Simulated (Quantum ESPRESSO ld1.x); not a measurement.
Np34+, configuration [Kr] 4d10 4f13 (the NIST ground configuration). Calculated with ld1.x of Quantum ESPRESSO 7.5: Dirac Kohn-Sham, LDA (Slater exchange, Perdew-Zunger correlation), spin-unpolarised, spherical densities, point nucleus; open shells are shared between the two j in proportion to 2j + 1.

X-ray form factor f0, the Fourier transform of the density (f0(0) = 59):

sin(theta)/lambda (1/angstrom),f0 (electrons)
0.05,58.920
0.1,58.680
0.15,58.284
0.2,57.735
0.25,57.041
0.3,56.210
0.4,54.173
0.5,51.714
0.6,48.935
0.8,42.841
1,36.688
1.25,29.815
1.5,24.391
2,17.779

The calculation behind this took 1.2 s on one thread (processor not recorded).
